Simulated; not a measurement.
Fm64+, configuration [Kr].

Method: scalar-relativistic Kohn-Sham, PBE, spin-polarised, spherical densities, point nucleus; computed with a radial shooting solver on a logarithmic mesh with Libxc functionals.

Energy parts (eV):
| part | energy |
|---|---|
| total | -850122.34 |
| kinetic | 1065648.35 |
| electron-nucleus | -2044820.66 |
| Hartree | 139638.52 |
| exchange-correlation | -10588.55 |

Orbitals (lengths in bohr, moments of r in powers of bohr):
[
 {"orbital": "1s", "occ.": "2", "eigenvalue (eV)": "-146941.7", "<r^4>": "1.227e-07", "<r>": "0.01196"},
 {"orbital": "2s", "occ.": "2", "eigenvalue (eV)": "-31560.60", "<r^4>": "0.00001601", "<r>": "0.05015"},
 {"orbital": "2p", "occ.": "6", "eigenvalue (eV)": "-26076.87", "<r^4>": "0.00001611", "<r>": "0.04804"},
 {"orbital": "3s", "occ.": "2", "eigenvalue (eV)": "-10928.58", "<r^4>": "0.0005321", "<r>": "0.1282"},
 {"orbital": "3p", "occ.": "6", "eigenvalue (eV)": "-9418.751", "<r^4>": "0.0006665", "<r>": "0.1338"},
 {"orbital": "3d", "occ.": "10", "eigenvalue (eV)": "-8333.558", "<r^4>": "0.0005030", "<r>": "0.1217"},
 {"orbital": "4s", "occ.": "2", "eigenvalue (eV)": "-5232.512", "<r^4>": "0.007537", "<r>": "0.2558"},
 {"orbital": "4p", "occ.": "6", "eigenvalue (eV)": "-4675.679", "<r^4>": "0.009717", "<r>": "0.2710"}
]

The highest occupied level is 4p at -4675.7 eV. The density falls to 0.001 e/bohr^3 at r = 0.72 bohr. Summed over all electrons, <r^2> = 1.005 bohr^2, which gives a Langevin (diamagnetic) susceptibility term of -0.796 x 10^-6 cm^3/mol.

Run time: the run behind this needed 0.25 s of wall time on one thread (processor not recorded).
